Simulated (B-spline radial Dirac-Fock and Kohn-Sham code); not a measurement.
**Core-hole lifetimes of Pa⁺**

System: Pa⁺, configuration [Rn] 5f2 7s2.

These are calculated numbers from a radial B-spline solver; the model is independent-particle radiative and Coulomb Auger rates from relativistic LDA hole-state orbitals, with Dirac-Fock energies.

Partial widths are in eV. Coster-Kronig decay leaves a hole in the same principal shell; its rates are the weakest part of the model, often 1.5 to 2.5 times too large and more for N holes. Holes without an open Auger channel, or with an unreliable SCF state, are not listed.

```tsv
hole	radiative	Auger	Coster-Kronig	total	fluorescence yield	lifetime (fs)
1s	86.9	2.02	0	89.0	0.977	0.00740
2s	2.32	2.23	11.7	16.2	?	?
2p1/2	4.01	3.10	1.17	8.28	0.484	0.0795
2p3/2	3.40	4.53	0	7.93	0.429	0.0830
3s	0.108	1.61	17.9	19.6	0.00550	0.0336
3p1/2	0.118	1.72	12.8	14.7	0.00802	0.0449
3p3/2	0.131	2.36	8.12	10.6	0.0123	0.0620
3d3/2	0.167	3.22	0.246	3.63	0.0459	0.181
3d5/2	0.154	3.43	0	3.59	0.0430	0.183
4s	0.00601	0.414	13.9	14.3	0.000419	0.0459
4p1/2	0.00765	0.445	12.8	13.2	0.000580	0.0499
4p3/2	0.00542	0.500	9.14	9.64	0.000563	0.0683
4d3/2	0.00378	0.610	5.49	6.10	0.000619	0.108
4d5/2	0.00294	0.698	5.88	6.58	0.000447	0.100
4f5/2	0.000106	0.189	0	0.189	0.000560	3.49
4f7/2	9.62e-05	0.215	0	0.215	0.000447	3.06
```

**Question.** What are the fluorescence yield and the lifetime of the 2s hole?

**Answer.** The yield is the radiative width over the total, 0.143, and the lifetime is ħ/Γ = 0.0405 fs.
